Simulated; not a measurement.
A set of 12 reactions (group exchange), with CCSD(T)/CBS values in kJ/mol:

| reaction | ΔE |
| --- | --- |
| `[NH2][AlH][SiH]1[SiH2]S1` + CH₄ → `C[SiH]1[SiH2]S1` + `[NH2][AlH2]` | 31.7 |
| `BCC=C=NC` + `C[SiH3]` → `BCC[SiH3]` + `C=C=NC` | 12.3 |
| `B[CH2][GeH2][F]` + `[SiH3]Cl` → `[F][GeH2][SiH2]Cl` + `BC` | 7.8 |
| `C[N]([GeH3])[SiH2]O` + `COCS` → `O[SiH2]OCS` + `C[N](C)[GeH3]` | -48.6 |
| `COB[SiH2][SiH3]` + `[O]1[AlH][SiH2]1` → `[SiH3][SiH]1[O][AlH]1` + `COB[SiH3]` | 3.0 |
| `O[SiH](S)[GeH3]` + `C[SiH2]C` → `C[SiH](C)[GeH3]` + `O[SiH2]S` | -10.3 |
| `N[SiH2][NH][AlH][F]` + `CI` → `N[SiH2]I` + `C[NH][AlH][F]` | 14.0 |
| `[SiH3][SiH2][SiH]1[CH2][AlH]1` + `OCO` → `OC(O)[SiH2][SiH3]` + `[CH2]1[AlH][SiH2]1` | 54.2 |
| `CO[SiH](F)OC` + `C=CC` → `C=CC[SiH](OC)OC` + H–F | 158.2 |
| `[SiH3][SiH2]SCS` + `[CH3][AlH2]` → `[CH3][AlH][CH2]S` + `[SiH3][SiH2]S` | -68.6 |
| `C#[C][GeH]([CH3])[CH3]` + `C=C=CC` → `CC=C=CC` + `C#[C][GeH2][CH3]` | 28.8 |
| `C=C[SiH](O)Cl` + `O[SiH3]` → `O[SiH2][SiH](O)Cl` + `C=C` | 22.3 |

Program: an electronic-structure code. Geometries: PBE0-D4/def2-TZVP. ΔE: electronic, gas phase. CCSD(T)/CBS adds triple-zeta CCSD(T) − MP2 to the extrapolated MP2 energy (def2 sets, frozen cores). This one scheme is used for every species. Functionals use def2-TZVPP. B3LYP here is the variant with VWN-RPA as its local correlation; programs differ in this. Elements past krypton have def2 core potentials. For Ge, I outer-core shells are correlated without core-valence functions, which leaves a few kJ/mol of doubt a bond. Scalar relativity is left out up to krypton. One conformer a species, not always the lowest. Close contacts that the SMILES don't draw, and that count in the energies: S···Al 2.50 Å in `[CH3][AlH][CH2]S`.

**Question.** Give the mean, mean absolute and largest difference (level minus CCSD(T)/CBS, kJ/mol) for: r2SCAN-D4, PBE0-D4, B3LYP-D4, ωB97X-V, ωB97M-V, B2PLYP, PBE, r2SCAN, PBE0, HF/def2-TZVPP, MP2/def2-TZVPP, MP2/def2-QZVPP, HF/CBS(def2), CCSD/CBS(def2). (Estimate.)

**Answer.** The calculation gave: 
```csv
level,mean,mean absolute,largest
r2SCAN-D4,-1.3,3.7,-9.1
PBE0-D4,-2.2,5.6,-13.3
B3LYP-D4,-0.9,3.6,-10.2
ωB97X-V,-1.4,3.2,-6.8
ωB97M-V,-1.4,2.9,-8.7
B2PLYP,0.0,3.1,13.5
PBE,-3.0,6.7,-14.9
r2SCAN,-1.3,4.1,-10.9
PBE0,-2.3,5.6,-14.0
HF/def2-TZVPP,1.7,7.2,37.1
MP2/def2-TZVPP,0.9,2.7,9.1
MP2/def2-QZVPP,0.6,2.5,8.1
HF/CBS(def2),1.8,7.7,39.6
CCSD/CBS(def2),-0.1,1.3,5.4
```

The largest T1 diagnostic in the set is 0.016, for `[SiH3][SiH]1[O][AlH]1` (customary mark 0.02).

CCSD(T)/CBS is a level of theory with its own doubt, and the functionals carry their triple-zeta basis error, so these figures describe this set and don't rank the functionals.

Wall times of runs on species here (2 to 20 atoms): PBE0-D4/def2-TZVPP single point (48 runs), 0.15 to 9.5 s each on 2 to 4 threads, plus one NVIDIA H100 GPU for 5 of the runs; wB97X-V/def2-TZVPP single point (48 runs), 0.4 to 15 s each on 2 to 4 threads, plus one NVIDIA H100 GPU for 5 of the runs; MP2/def2-QZVPP single point (37 runs), 4.3 to 41 s each on 2 to 4 threads, plus one NVIDIA H100 GPU for 5 of the runs; PBE0-D4/def2-TZVP vibrational analysis (30 runs), 1.2 s to 3.6 min each on 2 to 4 threads. They ran on various AMD EPYC, Arm Neoverse and Intel Xeon processors (where recorded). Some hosts and some GPUs were shared, so the times are rough. The program was a development build.
